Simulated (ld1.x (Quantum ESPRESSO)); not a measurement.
## Ce: ultrasoft pseudisation with LDA (PZ), fully relativistic reference atom.

ld1.x (Quantum ESPRESSO) 7.5 was run on this input:

```
&input
   title='Ce', zed=58., rel=2, dft='PZ', iswitch=3,
   config='[Xe] 4f1 5d1 6s2 6p0', rel_dist='average',
   nld=5, rlderiv=3.50, eminld=-5.0, emaxld=5.0, deld=0.02
 /
 &inputp
   pseudotype=3, tm=.true., lloc=-1, rcloc=2.15,
   nlcc=.true.,
   file_pseudopw='Ce.UPF', file_wfcaegen='ae.wfc', file_wfcncgen='nc.wfc', file_beta='beta', file_chi='chi', file_wfcusgen='us.wfc'
 /
6
5S  1  0   2.00   0.00  2.35  2.85  0.0
6S  2  0   2.00   0.00  2.35  2.85  0.0
5P  2  1   6.00   0.00  2.35  3.20  0.0
6P  3  1   0.00   0.00  2.35  3.20  0.0
5D  3  2   1.00   0.00  2.30  3.00  0.0
5D  3  2   0.00   1.10  2.30  3.00  0.0
 &test
   configts(1)='5s2 5p6 5d1 6s2 6p0'
 /
```

Command:

```bash
ld1.x < Ce.in > Ce.out
```

Resulting log (shortened: banner, matrices, multipoles, cross overlaps and the repeated all-electron block are left out):

```
[... start of the log left out ...]

      Wfc   5D  rcut= 2.315  Using Troullier-Martins method
      Wfc-us  5D rcutus= 2.973  Estimated cut-off energy=    22.35 Ry

      Wfc   5D  rcut= 2.315  Using Troullier-Martins method
      Wfc-us  5D rcutus= 2.973  Estimated cut-off energy=    22.07 Ry

       Warning: n=1, l=0 expected 0 nodes, found 1
       Setting wfc to zero for this iteration
       (This warning will only be printed once per wavefunction)

       Warning: n=2, l=1 expected 0 nodes, found 1
       Setting wfc to zero for this iteration
       (This warning will only be printed once per wavefunction)

     ------------------- End of pseudopotential generation -------------------

     Computing logarithmic derivative in   3.51953
       Zero norm: self consistency problem; state:  2 (l=  1, j=0.5)

       Warning: n=3, l=2 expected 0 nodes, found 1
       Setting wfc to zero for this iteration
       (This warning will only be printed once per wavefunction)

       Zero norm: self consistency problem; state:  4 (l=  2, j=1.5)
       Zero norm: self consistency problem; state:  5 (l=  2, j=2.5)
       Zero norm: self consistency problem; state:  1 (l=  0, j=0.5)
       Zero norm: self consistency problem; state:  2 (l=  1, j=0.5)
       Zero norm: self consistency problem; state:  3 (l=  1, j=1.5)

 %%%%%%%%%%%%%%%%%%%%%%%%%%%%%%%%%%%%%%%%%%%%%%%%%%%%%%%%%%%%%%%%%%%%%%%%%%%%%%
     Error in routine chargeps (1):
     negative rho
 %%%%%%%%%%%%%%%%%%%%%%%%%%%%%%%%%%%%%%%%%%%%%%%%%%%%%%%%%%%%%%%%%%%%%%%%%%%%%%

     stopping ...
```

The run stopped because the pseudo-density turned negative during the self-consistent test, most likely because a state had been found with a wrong node count and its wave set to zero before.

The run took about 2.5 s on one core of a shared server CPU.
